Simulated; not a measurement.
`[OH][GeH]([Cl])[CH2]Cl` + CH₃NH₂ → `C[NH][GeH]([OH])[Cl]` + `CCl`  (ligand exchange at a Ge–C bond)

Calculated with an electronic-structure code (gas phase, PBE0-D4/def2-TZVP geometries, no zero-point term in ΔE). CBS: MP2 limit from def2 TZ/QZ plus the TZ coupled-cluster correction, frozen cores. This one scheme is used for every species. Functionals use def2-TZVPP. B3LYP here is the variant with VWN-RPA as its local correlation; programs differ in this. For Ge outer-core shells are correlated without core-valence functions, which leaves a few kJ/mol of doubt a bond. Scalar relativity is left out up to krypton. One conformer a species, not always the lowest.

`[OH][GeH]([Cl])[CH2]Cl`:

Z-matrix (Å, degrees):
```
Ge
Cl 1 2.161
C 1 1.956 2 104.8
O 1 1.762 2 108.6 3 120.1
H 1 1.526 2 110.1 3 -123.9
Cl 3 1.776 1 109.8 2 -175.3
H 3 1.089 1 110.6 2 64.9
H 3 1.089 1 110.3 2 -55.7
H 4 0.960 1 113.5 2 -51.4
```

CH₃NH₂:

```xyz
7

C    -0.135    0.069    0.548
N    -0.053   -0.302   -0.855
H     0.649    0.755    0.900
H    -0.090   -0.832    1.164
H    -1.101    0.540    0.742
H     0.832   -0.750   -1.054
H    -0.103    0.519   -1.444
```

`C[NH][GeH]([OH])[Cl]`:

Cartesian coordinates in Å:
```
C -0.278 1.455 0.401
N -0.752 0.081 0.451
Ge 0.073 -1.202 -0.527
O 1.731 -1.355 0.065
Cl 0.366 -0.660 -2.589
H -0.575 1.991 -0.508
H 0.813 1.465 0.448
H -0.647 2.012 1.266
H -1.760 0.018 0.439
H -0.730 -2.504 -0.471
H 1.758 -1.301 1.024
```

`CCl`:

Cartesian coordinates in Å:
```
C 0.121 -0.049 -0.064
Cl -1.354 0.551 0.714
H 0.479 0.705 -0.760
H -0.114 -0.969 -0.594
H 0.868 -0.237 0.704
```

| level | ΔE (kcal/mol) | difference from CCSD(T)/CBS |
| --- | --- | --- |
| PBE-D4 | -7.5 | 1.2 |
| r2SCAN-D4 | -8.7 | 0.0 |
| PBE0-D4 | -8.0 | 0.7 |
| B3LYP-D4 | -8.7 | 0.0 |
| ωB97X-V | -8.9 | -0.2 |
| ωB97M-V | -8.5 | 0.2 |
| B2PLYP | -8.9 | -0.2 |
| PBE | -7.2 | 1.5 |
| r2SCAN | -8.6 | 0.1 |
| PBE0 | -7.8 | 0.9 |
| B3LYP | -8.4 | 0.3 |
| HF/def2-TZVPP | -10.5 | -1.8 |
| MP2/def2-TZVPP | -9.2 | -0.5 |
| SCS-MP2/def2-TZVPP | -9.4 | -0.7 |
| CCSD/def2-TZVPP | -9.1 | -0.4 |
| CCSD(T)/def2-TZVPP | -9.0 | -0.3 |
| HF/def2-QZVPP | -10.6 | -1.9 |
| MP2/def2-QZVPP | -9.0 | -0.3 |
| SCS-MP2/def2-QZVPP | -9.3 | -0.6 |
| HF/CBS(def2) | -10.6 | -1.9 |
| MP2/CBS(def2) | -8.9 | -0.2 |
| CCSD/CBS(def2) | -8.9 | -0.2 |
| CCSD(T)/CBS | -8.7 | 0 |

Largest T1 diagnostic among the species: 0.011.

In def2-TZVPP, CCSD(T) changes the Hartree–Fock value by +1.5 kcal/mol (the triples alone add +0.1 kcal/mol) and MP2 changes it by +1.3 kcal/mol.

CCSD(T)/CBS has its own doubt, a few kJ/mol and more with outer-core shells, so smaller differences from it don't rank the levels.

Wall times of runs on species here (5 to 11 atoms): PBE-D4/def2-TZVPP single point (4 runs), 1.1 to 4.7 s each on 2 to 4 threads; B97M-V/def2-TZVPP single point (2 runs), 3.6 to 4.9 s each on 2 threads; r2SCAN-D4/def2-TZVPP single point (4 runs), 2.1 to 8.5 s each on 2 to 4 threads; CCSD(T)/def2-TZVPP single point (4 runs), 3 s to 5.1 min each on 2 to 4 threads, plus one NVIDIA H100 GPU for one of the runs; PBE0-D4/def2-TZVP relaxation (4 runs), 4.4 to 50 s each on 2 to 4 threads, plus one NVIDIA H100 GPU for one of the runs; CCSD(T)/def2-QZVPP single point, 28 s on 2 threads. They ran on AMD EPYC 7R13 or Arm Neoverse V1 (where recorded). Some hosts and some GPUs were shared, and the program was a development build.
